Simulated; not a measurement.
Reactions of C₂H₈BSb, SMILES `[BH2][Sb]([CH3])[CH3]`.

Isolated molecules relaxed with PBE0-D4/def2-TZVP; ΔE leaves out vibrations. CCSD(T)/CBS is the MP2 limit (def2-TZVPP, def2-QZVPP) plus CCSD(T) − MP2 in def2-TZVPP, frozen cores. This one scheme is used for every species, atoms too. Open shells (•) are unrestricted, without spin–orbit coupling. Spin–orbit coupling would lower the free atoms: a little for B, C. def2 core potentials past Kr. Bonds to Sb are less sure, by a few kJ/mol each and by 10 to 20 or more in all where they break to atoms, as the def2 sets lack core-valence functions. Each species was taken in one conformer, which may not be the lowest.

(1) Order these by ΔE at CCSD(T)/CBS, lowest first. (Estimate.)
A. `[BH2][Sb]([CH3])[CH3]` → `[BH2][SbH][CH3]` + `[CH2]` (triplet)
B. `[BH2][Sb]([CH3])[CH3]` + H₂O → `[CH3][Sb]([CH3])[OH]` + BH₃
C. `[BH2][Sb]([CH3])[CH3]` + H₂S → `[CH3][Sb]([CH3])[SH]` + BH₃
D. `[BH2][Sb]([CH3])[CH3]` + `O[SiH](O)[SiH3]` → `BO[SiH](O)[SiH3]` + `[CH3][SbH][CH3]`
E. `[BH2][Sb]([CH3])[CH3]` → B• + 2 C• + 8 H• + Sb•
F. `[BH2][Sb]([CH3])[CH3]` + `[OH][AlH2]` → `C[O][AlH2]` + `[BH2][SbH][CH3]`

Largest T1 diagnostic: 0.015, for `[BH2][SbH][CH3]`.

Answers

(1) D (-1.36 eV), C (-0.55 eV), B (-0.09 eV), F (+0.86 eV), A (+4.74 eV), E (+41.93 eV).

Wall-clock times of runs on species here (3 to 12 atoms): PBE0-D4/def2-TZVPP single point (13 runs), 0.2 to 3.6 s each on 2 to 4 threads; PBE0-D4/def2-TZVP vibrational analysis (9 runs), 0.8 s to 1.8 min each on 2 to 4 threads, plus one NVIDIA H100 GPU for one of the runs. They ran on various AMD EPYC, Arm Neoverse and Intel Xeon processors (where recorded). Some hosts and some GPUs were shared, and the program was a development build.
